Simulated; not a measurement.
Species: Np85+. Configuration: [He] 2s2 2p4. Calculated with a radial shooting solver on a logarithmic mesh with Libxc functionals: non-relativistic Kohn-Sham, TPSS, spin-polarised, spherical densities, point nucleus; open shells are filled with parallel spins first (spin-orbit coupling, left out, can overturn this in heavy ions); meta-GGA in the generalised Kohn-Sham scheme; relativity is left out, which matters for an element this heavy.

Normalised radial functions P(r) = r R(r), r in bohr:

| r | 2p up | 2p down |
|---|---|---|
| 0.001054 | 0.0170 | 0.0169 |
| 0.001277 | 0.0246 | 0.0246 |
| 0.001547 | 0.0357 | 0.0357 |
| 0.001875 | 0.0516 | 0.0516 |
| 0.002272 | 0.0744 | 0.0744 |
| 0.002731 | 0.1053 | 0.1052 |
| 0.003309 | 0.1505 | 0.1503 |
| 0.004009 | 0.2139 | 0.2137 |
| 0.004858 | 0.3019 | 0.3016 |
| 0.005886 | 0.4227 | 0.4223 |
| 0.007132 | 0.5859 | 0.5854 |
| 0.008642 | 0.8024 | 0.8017 |
| 0.01047 | 1.0830 | 1.0819 |
| 0.01269 | 1.4361 | 1.4347 |
| 0.01537 | 1.8643 | 1.8624 |
| 0.01863 | 2.3587 | 2.3562 |
| 0.02257 | 2.8933 | 2.8899 |
| 0.02735 | 3.4190 | 3.4144 |
| 0.03314 | 3.8621 | 3.8569 |
| 0.04015 | 4.1312 | 4.1265 |
| 0.04865 | 4.1375 | 4.1343 |
| 0.05848 | 3.8467 | 3.8460 |
| 0.07085 | 3.2476 | 3.2499 |
| 0.08585 | 2.4438 | 2.4481 |
| 0.104 | 1.5995 | 1.6047 |
| 0.126 | 0.8848 | 0.8895 |
| 0.1527 | 0.3992 | 0.4023 |
| 0.1851 | 0.1407 | 0.1421 |
| 0.2242 | 0.0367 | 0.0372 |

2p up: eigenvalue -26065 eV, 0 radial nodes, <r> = 0.0559 bohr, 90 % of the charge inside 0.0896 bohr. 2p down: eigenvalue -25986 eV, 0 radial nodes, <r> = 0.0559 bohr, 90 % of the charge inside 0.0897 bohr.

Run time: the run behind this took 0.05 s (wall time) on one thread (processor not recorded).
